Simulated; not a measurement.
The gradient vanishes at this geometry of Ge(CH3)(OH)3 (point group Cs).

```xyz
11

Ge    -0.0981     0.0000    -0.3480
C     -0.1462     0.0000     1.5931
H     -1.1952     0.0000     1.9155
H      0.3465    -0.8988     1.9829
H      0.3465     0.8988     1.9829
O      1.5239     0.0000    -1.1420
H      2.2493     0.0000    -0.4968
O     -0.9263     1.4786    -0.9344
H     -0.5870     1.7324    -1.8095
O     -0.9263    -1.4786    -0.9344
H     -0.5870    -1.7324    -1.8095
```
Charge 0, spin multiplicity 1.

Problem. Is this stationary point a minimum or a saddle point for PBE/def2-TZVP, restricted? Give the evidence from the Hessian.

Solution. Saddle of order 2, 202i, 108i cm⁻¹. Vibrational wavenumbers (cm⁻¹): 202i, 108i, 81, 164, 190, 196, 243, 253, 260, 589, 661, 672 (the lowest ones). The lowest imaginary mode moves mainly H7. Stepping along it and relaxing lowers the energy by 7.33 kJ/mol: the bonds are kept, in a shape that is tetrahedral (that point against this one: another conformation, C–Ge–O–H torsions 130° against 0/154°), and the point group is then C3 (minimum).
